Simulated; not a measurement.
All-electron atom: Md LXXXVII in [Ne] 3s2 3p3. Calculated with a radial shooting solver on a logarithmic mesh with Libxc functionals: Dirac Kohn-Sham, BLYP, spin-unpolarised, spherical densities, point nucleus; open shells fill j = l - 1/2 first.

Radial electron density D(r) = 4 pi r^2 rho(r):

r (bohr)   D(r) (e/bohr)
0.0005514          19.48
0.0006843          25.37
0.0008493          32.83
0.001054           42.14
0.001298           53.08
0.001611           66.64
0.001999           82.38
0.002481           99.93
0.003055           117.7
0.003791           135.7
0.004705           151.2
0.005839           161.6
0.007247           165.0
0.008923           160.8
0.01107            150.6
0.01374            139.5
0.01706            134.9
0.021              141.8
0.02607            158.4
0.03235            172.3
0.04015            166.6
0.04943            137.0
0.06135            95.74
0.07614            68.13
0.0945             60.51
0.1164             54.84
0.1444             36.80
0.1792             15.48
0.2224             3.675
0.2739            0.4844
0.3399           0.02696
0.4218         0.0005880

D(r) has 2 maxima, at r = 0.00713, 0.0345 bohr, and minima at 0.0168 bohr, inside which lie 2.23 electrons.

Run time: the run behind this took 0.11 s on one thread (processor not recorded).
